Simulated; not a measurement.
`CB[SiH](C)F` + `[OH][AlH2]` → `C[SiH](F)[O][AlH2]` + `BC`  (cleavage of the Si–B bond)

Calculated with an electronic-structure code (gas phase, PBE0-D4/def2-TZVP geometries, no zero-point term in ΔE). CCSD(T)/CBS is the MP2 limit (def2-TZVPP, def2-QZVPP) plus CCSD(T) − MP2 in def2-TZVPP, frozen cores. This one scheme is used for every species. Functionals use def2-TZVPP. B3LYP here is the variant with VWN-RPA as its local correlation; programs differ in this. One conformer a species, not always the lowest.

CCSD(T)/CBS gives -1.72 eV.

(1) Another level gave -1.57 eV. Which?
A. B3LYP-D4/def2-TZVPP
B. HF/def2-TZVPP
C. MP2/def2-TZVPP
D. PBE0/def2-TZVPP

Largest T1 diagnostic among the species: 0.012.

Results:

(1) D. PBE0 -1.57, B3LYP-D4 -1.71, MP2/def2-TZVPP -1.78, HF/def2-TZVPP -2.01 eV.

In def2-TZVPP, CCSD(T) changes the Hartree–Fock value by +0.29 eV (the triples alone add +0.04 eV) and MP2 changes it by +0.22 eV. From PBE to PBE0 (25 % exact exchange), in def2-TZVPP and without D4, ΔE moves by −0.12 eV.

CCSD(T)/CBS has its own doubt, a few kJ/mol and more with outer-core shells, so smaller differences from it don't rank the levels.

Wall-clock times of runs on species here (5 to 13 atoms): PBE0-D4/def2-TZVPP single point (4 runs), 0.7 to 3.2 s each; CCSD(T)/def2-TZVPP single point (4 runs), 2.9 s to 3.5 min each. They ran on 2 to 4 threads of Arm Neoverse V1 or Arm Neoverse V2 (where recorded). Some hosts were shared, and the program was a development build.
